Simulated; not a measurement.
Worked example: the barrier

An elementary step of CH6F2Si2, singlet (CH₆F₂Si₂ ([CH3][Si]([F])([F])[SiH3]) → CH₄F₂Si₂ ([F][Si]1([F])[CH2][SiH2]1) + H₂; bonds formed: Si2–C3, H4–H7; bonds broken: Si2–H7, C3–H4). “Start” is the structure reached by relaxing down from the saddle towards the reactants; PBE0-D4/def2-TZVP structures. The saddle:

Si1  (-0.016, -1.126, -0.769)
Si2  (1.016, 0.820, -0.137)
C3  (-0.871, -0.750, 0.722)
H4  (-0.622, 1.266, 0.376)
F5  (-0.873, -0.858, -2.087)
F6  (0.864, -2.409, -1.110)
H7  (-0.337, 2.029, 0.148)
H8  (1.569, 0.825, 1.236)
H9  (1.586, 2.016, -0.840)
H10  (-1.955, -0.845, 0.802)
H11  (-0.360, -0.967, 1.659)
(Å)

Basis: def2-TZVPP and def2-QZVPP; cores frozen in the correlated methods.

Energies in eV:

| quantity | saddle | start |
| --- | --- | --- |
| Hartree–Fock, triple zeta (X = 3) | -22264.25816 | -22269.38635 |
| Hartree–Fock, quadruple zeta (X = 4) | -22265.07748 | -22270.20250 |
| MP2 correlation, X = 3 | -25.78267 | -25.01831 |
| MP2 correlation, X = 4 | -27.96520 | -27.17574 |
| CCSD(T) correlation, X = 3 | -27.77657 | -27.07028 |

Work out the barrier at the basis limit: extrapolate Hartree–Fock as E(X) = E∞ + A exp(−7.88 √X) and the MP2 correlation as E(X) = E∞ + B X^−2.97 (the exponents that Neese and Valeev fitted for def2-TZVPP and QZVPP), then add CCSD(T) − MP2 in triple zeta.

Each step is linear, so take the differences first (saddle − start): Hartree–Fock 5.12819 (X = 3) and 5.12502 (X = 4); MP2 correlation -0.76436 and -0.78946; CCSD(T) correlation -0.70629.
Two points give E∞ = E(4) + w [E(4) − E(3)], with w = 1/(exp(7.88 (2 − √3)) − 1) = 0.1377 for Hartree–Fock and w = 1/((4/3)^2.97 − 1) = 0.7407 for the correlation.
Hartree–Fock: 5.12502 + 0.1377 × (-0.00317) = 5.1246 eV.
MP2 correlation: -0.78946 + 0.7407 × (-0.02510) = -0.8081 eV.
CCSD(T) − MP2: -0.70629 − (-0.76436) = 0.0581 eV.
Sum: 5.1246 + (-0.8081) + 0.0581 = 4.3746 eV, or 100.88 kcal/mol. Plain CCSD(T) in triple zeta gives 4.4219 eV, so the larger basis shifts the result by -0.0473 eV.

No T1 diagnostic of these runs exceeds 0.015.

Labels in which every atom is bracketed show which atoms are joined, not bond orders.

For scale, one of the runs: CCSD(T)/def2-TZVPP, 261 basis functions, launched by `dft run in.yaml --threads 8 --pin off --events-out ev --progress --plain --max-ram 19148MiB`. Time: 27 s of wall clock on 8 CPU threads of an AMD EPYC 9R45; the host was shared. Peak host memory: 6.2 GiB.
